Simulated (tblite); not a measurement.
A geometry optimisation, step by step.

Compound: C₉H₈ (charge +1 and doublet state).
Atom-mapped SMILES: `[CH+:1]=[C:2][CH2:3][C:4]#[C:5]/[CH:6]=[CH:7]/[CH:8]=[CH2:9]` (hydrogens: H10 on C1; H11, H12 on C3; H13 on C6; H14 on C7; H15 on C8; H16, H17 on C9)
Bond orders are those of one Lewis drawing.

Computed with GFN2-xTB (tblite), gas phase: L-BFGS steps from a force-field or distance-geometry start until the largest atomic force falls under 0.01 eV/Å. 9 of its 184 geometries are shown.

Step 0: E = -615.9141 eV, largest atomic force 8.180 eV/Å
```
atom  x, y, z in Å  |  force x, y, z in eV/Å
C1      4.951    0.849   -0.324   -5.973  -1.860   2.411
C2      3.745    0.419   -0.014    7.105   1.962  -3.548
C3      2.879   -0.369   -0.882   -2.092  -0.525   0.765
C4      1.492   -0.356   -0.369    1.119  -0.356  -0.493
C5      0.367   -0.382    0.086   -1.513  -0.375   0.921
C6     -0.976   -0.421    0.603    3.154  -1.139  -0.094
C7     -1.850    0.479    0.168   -2.556   0.253   0.641
C8     -3.187    0.398    0.741    1.036  -0.310  -0.165
C9     -4.138    1.243    0.367   -0.700   1.340  -0.760
H10     5.878    1.339   -0.221    0.044   0.174   0.242
H11     3.278   -1.409   -0.896   -0.317   0.302   0.175
H12     2.874   -0.051   -1.940    0.102   0.233   0.419
H13    -1.263   -1.172    1.358    0.482   0.380  -0.487
H14    -1.614    1.235   -0.557   -0.036   0.134  -0.103
H15    -3.463   -0.348    1.470    0.505  -0.240   0.041
H16    -5.146    1.216    0.772    0.323   0.126  -0.283
H17    -3.835    1.993   -0.372   -0.682  -0.098   0.317
```

Step 23: E = -617.3726 eV, largest atomic force 0.154 eV/Å
```
atom  x, y, z in Å  |  force x, y, z in eV/Å
C1      4.926    0.948   -0.194   -0.126   0.025   0.042
C2      3.927    0.359   -0.507    0.091   0.037   0.088
C3      2.830   -0.475   -0.953    0.001   0.029   0.020
C4      1.572   -0.326   -0.286   -0.032  -0.014  -0.007
C5      0.439   -0.308    0.167   -0.072  -0.135  -0.018
C6     -0.860   -0.390    0.632   -0.037   0.048  -0.026
C7     -1.857    0.469    0.228   -0.050   0.062   0.041
C8     -3.185    0.406    0.720   -0.018   0.004   0.043
C9     -4.146    1.280    0.336    0.009   0.002  -0.009
H10     5.783    1.461    0.136   -0.002   0.029  -0.005
H11     3.150   -1.523   -0.893   -0.002  -0.037  -0.041
H12     2.666   -0.198   -2.005    0.000  -0.105  -0.106
H13    -1.096   -1.212    1.303    0.075   0.089  -0.041
H14    -1.636    1.230   -0.512    0.052   0.021   0.065
H15    -3.428   -0.350    1.456    0.074  -0.038  -0.014
H16    -5.141    1.236    0.754    0.071   0.017  -0.060
H17    -3.949    2.054   -0.391   -0.033  -0.034   0.030
```

Step 46: E = -617.4436 eV, largest atomic force 0.126 eV/Å
```
atom  x, y, z in Å  |  force x, y, z in eV/Å
C1      4.653    1.052   -0.090   -0.121  -0.035  -0.007
C2      3.811    0.317   -0.531    0.071   0.037  -0.022
C3      2.850   -0.633   -1.059   -0.017  -0.005   0.041
C4      1.558   -0.463   -0.465   -0.044  -0.017   0.047
C5      0.462   -0.341    0.059    0.028  -0.002  -0.019
C6     -0.802   -0.327    0.612    0.003  -0.016  -0.017
C7     -1.767    0.612    0.326    0.044  -0.013  -0.024
C8     -3.102    0.478    0.778    0.019  -0.022  -0.004
C9     -4.106    1.278    0.350   -0.002  -0.005  -0.003
H10     5.400    1.665    0.324    0.015   0.024  -0.010
H11     3.213   -1.656   -0.900    0.007   0.004   0.024
H12     2.776   -0.470   -2.144   -0.008   0.010   0.004
H13    -1.045   -1.165    1.260   -0.012  -0.010  -0.050
H14    -1.527    1.445   -0.322    0.020   0.005  -0.022
H15    -3.323   -0.331    1.461    0.015  -0.031   0.045
H16    -5.116    1.128    0.688   -0.056   0.024   0.034
H17    -3.942    2.073   -0.357    0.039   0.050  -0.018
```

Step 69: E = -617.4995 eV, largest atomic force 0.120 eV/Å
```
atom  x, y, z in Å  |  force x, y, z in eV/Å
C1      4.394    1.316   -0.134   -0.075  -0.011   0.000
C2      3.711    0.399   -0.506    0.039   0.010  -0.001
C3      2.922   -0.741   -0.927    0.016   0.056  -0.009
C4      1.576   -0.690   -0.446    0.028   0.000  -0.055
C5      0.419   -0.600   -0.067   -0.019   0.060  -0.024
C6     -0.887   -0.551    0.371   -0.059   0.011  -0.037
C7     -1.727    0.531    0.244    0.041  -0.001  -0.019
C8     -3.041    0.514    0.775    0.020   0.000   0.006
C9     -3.969    1.454    0.487    0.016  -0.004  -0.002
H10     4.996    2.107    0.213   -0.023  -0.057  -0.040
H11     3.425   -1.678   -0.646   -0.087   0.063   0.029
H12     2.879   -0.724   -2.032    0.016  -0.042   0.075
H13    -1.292   -1.461    0.801    0.084  -0.062   0.059
H14    -1.404    1.413   -0.297    0.039  -0.035   0.029
H15    -3.286   -0.301    1.446   -0.065  -0.014  -0.032
H16    -4.953    1.427    0.926    0.022   0.001  -0.021
H17    -3.768    2.246   -0.219    0.006   0.026   0.043
```

Step 92: E = -617.5491 eV, largest atomic force 0.089 eV/Å
```
atom  x, y, z in Å  |  force x, y, z in eV/Å
C1      4.074    1.549   -0.257    0.036   0.021   0.028
C2      3.575    0.488   -0.517   -0.076  -0.028  -0.023
C3      2.944   -0.782   -0.793    0.029  -0.022  -0.016
C4      1.539   -0.782   -0.542   -0.047  -0.022   0.072
C5      0.355   -0.776   -0.246    0.074   0.006  -0.001
C6     -0.960   -0.754    0.163    0.012  -0.023  -0.012
C7     -1.696    0.408    0.197    0.002   0.014   0.025
C8     -3.006    0.484    0.727   -0.034   0.023  -0.026
C9     -3.746    1.614    0.642   -0.007  -0.010  -0.024
H10     4.547    2.454   -0.007    0.006   0.007  -0.031
H11     3.419   -1.578   -0.200    0.023   0.009  -0.007
H12     3.126   -1.049   -1.846   -0.024  -0.002   0.002
H13    -1.400   -1.697    0.472    0.016   0.043  -0.005
H14    -1.256    1.313   -0.203    0.007   0.009   0.013
H15    -3.408   -0.392    1.217   -0.019  -0.032  -0.036
H16    -4.744    1.670    1.046    0.030   0.001   0.005
H17    -3.369    2.491    0.139   -0.025   0.006   0.038
```

Step 114: E = -617.5745 eV, largest atomic force 0.067 eV/Å
```
atom  x, y, z in Å  |  force x, y, z in eV/Å
C1      3.998    1.602   -0.391    0.036   0.004   0.009
C2      3.542    0.502   -0.553   -0.008   0.008  -0.010
C3      2.963   -0.812   -0.711    0.004  -0.031  -0.001
C4      1.566   -0.839   -0.426    0.009   0.010   0.004
C5      0.375   -0.800   -0.160    0.022   0.004  -0.002
C6     -0.964   -0.769    0.157   -0.025   0.043  -0.028
C7     -1.678    0.406    0.202    0.021   0.014  -0.022
C8     -3.043    0.467    0.572    0.027  -0.041   0.024
C9     -3.700    1.641    0.710   -0.031   0.030   0.014
H10     4.437    2.546   -0.240   -0.011  -0.015  -0.023
H11     3.494   -1.539   -0.079   -0.012   0.010   0.022
H12     3.124   -1.159   -1.745   -0.013   0.015  -0.001
H13    -1.445   -1.713    0.386   -0.011  -0.017  -0.016
H14    -1.180    1.334   -0.056    0.007  -0.030   0.059
H15    -3.555   -0.466    0.771    0.003   0.005   0.008
H16    -4.732    1.675    1.020    0.002   0.007  -0.022
H17    -3.210    2.586    0.534   -0.019  -0.016  -0.015
```

Step 137: E = -617.5897 eV, largest atomic force 0.031 eV/Å
```
atom  x, y, z in Å  |  force x, y, z in eV/Å
C1      4.043    1.607   -0.522    0.002  -0.021  -0.004
C2      3.561    0.507   -0.580    0.023   0.014   0.015
C3      2.969   -0.807   -0.644   -0.004  -0.008  -0.008
C4      1.570   -0.816   -0.370   -0.011  -0.009  -0.002
C5      0.373   -0.788   -0.136    0.005   0.015   0.001
C6     -0.981   -0.765    0.113   -0.009  -0.017   0.000
C7     -1.666    0.410    0.324   -0.009  -0.015  -0.011
C8     -3.062    0.460    0.552    0.005   0.008   0.004
C9     -3.719    1.630    0.725    0.000   0.010  -0.023
H10     4.490    2.557   -0.477    0.003   0.007   0.000
H11     3.482   -1.488    0.051    0.010   0.017   0.017
H12     3.142   -1.236   -1.643   -0.003  -0.014  -0.019
H13    -1.500   -1.717    0.129    0.000   0.016  -0.003
H14    -1.118    1.344    0.308   -0.001   0.014  -0.007
H15    -3.607   -0.475    0.581    0.006  -0.015   0.011
H16    -4.781    1.662    0.901   -0.012  -0.007   0.002
H17    -3.202    2.576    0.680   -0.005   0.005   0.026
```

Step 160: E = -617.5923 eV, largest atomic force 0.021 eV/Å
```
atom  x, y, z in Å  |  force x, y, z in eV/Å
C1      4.153    1.566   -0.544   -0.006  -0.008  -0.008
C2      3.610    0.495   -0.592    0.004  -0.008   0.005
C3      2.970   -0.798   -0.638    0.000   0.001   0.009
C4      1.570   -0.772   -0.368    0.001   0.004   0.002
C5      0.373   -0.733   -0.135    0.001   0.001   0.003
C6     -0.981   -0.721    0.116    0.007   0.011  -0.016
C7     -1.688    0.441    0.321   -0.002  -0.002  -0.003
C8     -3.085    0.453    0.553   -0.005  -0.001   0.003
C9     -3.781    1.600    0.727    0.000  -0.002   0.003
H10     4.646    2.494   -0.508   -0.006   0.003  -0.001
H11     3.463   -1.475    0.076    0.001  -0.007   0.002
H12     3.133   -1.254   -1.627    0.005   0.003  -0.004
H13    -1.488   -1.679    0.135    0.009  -0.002   0.001
H14    -1.163    1.388    0.297   -0.005   0.003   0.000
H15    -3.599   -0.499    0.584    0.000   0.005  -0.002
H16    -4.844    1.592    0.896   -0.004   0.004   0.005
H17    -3.297    2.564    0.700   -0.002  -0.005   0.000
```

Step 183: E = -617.5933 eV, largest atomic force 0.008 eV/Å
```
atom  x, y, z in Å  |  force x, y, z in eV/Å
C1      4.152    1.563   -0.579    0.001   0.008   0.001
C2      3.620    0.486   -0.590    0.001  -0.006  -0.002
C3      2.981   -0.808   -0.605   -0.001  -0.003   0.000
C4      1.576   -0.770   -0.365   -0.001  -0.001   0.002
C5      0.375   -0.715   -0.156   -0.004   0.001   0.001
C6     -0.982   -0.703    0.075    0.000   0.001  -0.002
C7     -1.695    0.452    0.301    0.006  -0.001  -0.002
C8     -3.091    0.454    0.537    0.003   0.001  -0.002
C9     -3.786    1.593    0.760    0.000  -0.001   0.001
H10     4.635    2.497   -0.572    0.000  -0.003   0.000
H11     3.455   -1.462    0.144    0.001   0.004  -0.003
H12     3.167   -1.298   -1.574    0.000   0.000   0.002
H13    -1.486   -1.663    0.073   -0.001   0.004   0.001
H14    -1.173    1.401    0.299   -0.004  -0.004   0.002
H15    -3.603   -0.499    0.535    0.000   0.000   0.001
H16    -4.849    1.578    0.938    0.000  -0.001   0.000
H17    -3.303    2.557    0.768    0.000   0.000  -0.001
```

**Question.** Summarise the path.

**Answer.** The energy falls by 1.6792 eV from step 0 to step 183; nine tenths of that is first reached at step 36. It rises by more than 0.2 meV at step 1. The largest force goes from 8.180 to 0.008 eV/Å. Among the bonds C1=C2 changes most, from 1.317 to 1.202 Å; the atoms move by 0.930 Å rms after alignment.

**Question.** Follow the three bonds and two angles with the largest change from start to end.

**Answer.** 
| step | E above end (eV) | largest force (eV/Å) | C1=C2 (Å) | C5–C6 (Å) | C3–C4 (Å) | C1–C2–C3 (°) | C2–C1–H10 (°) |
| --- | --- | --- | --- | --- | --- | --- | --- |
| 0 | 1.6792 | 8.180 | 1.317 | 1.440 | 1.478 | 125.5 | 159.2 |
| 8 | 0.3854 | 0.727 | 1.207 | 1.378 | 1.428 | 163.8 | 174.0 |
| 16 | 0.2507 | 0.186 | 1.203 | 1.382 | 1.434 | 171.7 | 177.5 |
| 24 | 0.2175 | 0.150 | 1.201 | 1.381 | 1.431 | 173.2 | 177.4 |
| 32 | 0.1844 | 0.293 | 1.204 | 1.378 | 1.429 | 174.8 | 176.1 |
| 40 | 0.1580 | 0.103 | 1.200 | 1.379 | 1.431 | 175.2 | 177.5 |
| 48 | 0.1481 | 0.122 | 1.202 | 1.380 | 1.432 | 176.8 | 177.6 |
| 56 | 0.1377 | 0.107 | 1.201 | 1.379 | 1.431 | 178.4 | 176.0 |
| 64 | 0.1125 | 0.159 | 1.203 | 1.379 | 1.430 | 176.8 | 177.6 |
| 72 | 0.0864 | 0.140 | 1.203 | 1.380 | 1.429 | 177.3 | 177.4 |
| 80 | 0.0676 | 0.140 | 1.201 | 1.378 | 1.429 | 176.9 | 177.2 |
| 88 | 0.0491 | 0.107 | 1.201 | 1.378 | 1.428 | 177.0 | 177.0 |
| 95 | 0.0409 | 0.106 | 1.202 | 1.377 | 1.427 | 178.6 | 177.5 |
| 103 | 0.0300 | 0.093 | 1.202 | 1.376 | 1.425 | 177.7 | 179.5 |
| 111 | 0.0205 | 0.064 | 1.201 | 1.378 | 1.427 | 177.8 | 177.8 |
| 119 | 0.0148 | 0.079 | 1.202 | 1.378 | 1.427 | 177.6 | 177.9 |
| 127 | 0.0087 | 0.085 | 1.202 | 1.377 | 1.426 | 178.4 | 178.2 |
| 135 | 0.0040 | 0.042 | 1.202 | 1.376 | 1.425 | 179.1 | 178.0 |
| 143 | 0.0028 | 0.014 | 1.202 | 1.377 | 1.426 | 179.3 | 178.7 |
| 151 | 0.0023 | 0.038 | 1.202 | 1.377 | 1.426 | 179.7 | 178.8 |
| 159 | 0.0011 | 0.015 | 1.202 | 1.377 | 1.426 | 179.2 | 178.9 |
| 167 | 0.0005 | 0.020 | 1.202 | 1.377 | 1.426 | 179.9 | 178.6 |
| 175 | 0.0002 | 0.014 | 1.202 | 1.377 | 1.426 | 179.8 | 178.8 |
| 183 | 0.0000 | 0.008 | 1.202 | 1.377 | 1.426 | 179.9 | 178.9 |

What follows is the cost of the whole relaxation. Hardware: an Arm Neoverse V1 with one thread, shared host with 32 logical CPUs at a one-minute load of 8.9. Cost: 1.3 s wall.
